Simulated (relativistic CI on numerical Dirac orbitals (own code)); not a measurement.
# One change at a time: Rn¹⁴⁺

Base calculation: Dirac-Coulomb-Breit CI, separate exchange-only KLI orbitals for each configuration, a model potential for QED, unscaled Slater integrals.

Configuration list (outside the closed core [Kr] 4d10 4f14): 5s2.5p6.5d4, 5s2.5p6.5d3.5f, 5s2.5p5.5d5, 5s2.5p6.5d3.6s, 5s2.5p6.5d3.6p, 5s2.5p6.5d3.5g, 5s.5p6.5d5, 5s2.5p6.5d2.5f.6s, 5s2.5p6.5d2.6s.6p, 5s2.5p6.5d3.6d, 5s2.5p6.5d3.7s, 5s.5p6.5d4.5f, 5s2.5p6.5d2.6s2, 5s2.5p6.5d.5f.6s2, 5s2.5p6.5d.6s2.6p, 5s2.5p6.5d.5g.6s2. Double excitations out of closed p, d and f shells are left out; levels of such configurations are missing from the list, as are those of other unlisted configurations, and high levels can miss mixing partners.

Variants: (1) QED terms removed; (2) one mean potential for all configurations. Shifts of the energy above 5s2.5p6.5d4 3P_0, in cm⁻¹, for the lowest level and the first level of each name with at least 55 % of one term (blank where a level changes its place among those of its configuration and J or its character, or is not in the variant):

```
              Level    Base   Δ(1)  Δ(2)
   5s2.5p6.5d4 3P_0       0      0     0
   5s2.5p6.5d4 5D_1   31121   -107   -60
   5s2.5p6.5d4 5D_2   47628   -136   -81
   5s2.5p6.5d4 5D_0   78176   -203  -120
   5s2.5p6.5d4 3H_5   93750   -208  -144
   5s2.5p6.5d4 3H_6   99344   -211  -152
   5s2.5p6.5d4 3G_4  105294   -211  -145
   5s2.5p6.5d4 3D_1  140990   -304  -192
   5s2.5p6.5d4 3G_5  141756   -317  -208
   5s2.5p6.5d4 1I_6  144636   -316  -217
   5s2.5p6.5d4 3P_2  145948   -244  -172
   5s2.5p6.5d4 1G_4  182599   -320  -226
   5s2.5p6.5d4 1D_2  185249   -333  -227
5s2.5p6.5d3.6s 5F_1  555566  -1514  -692
```

At this charge energies of transitions that change n are usually good to better than 1 %, and those within a shell (Δn = 0) to a few per cent. Terms inside the open d or f shell come out 10 to 20 % too wide with unscaled integrals. Levels and lines within the n = 5 or 6 shells can be off by up to 10 % or somewhat more, and those that change n by about 2 %, since core polarisation is missing.

Ionisation energy from the two ground configurations alone: base 293.077 eV. The NIST ASD value (theoretical) is 293 eV.

LS names give the leading component of a level, which can be under half, so a name can repeat, a term be missing and a line seem to break the LS rules.

Timing: 3 timed runs behind this took 2.1 to 3.6 s of wall time each, on one thread of Arm Neoverse N1. The hosts were shared, so the times are rough.
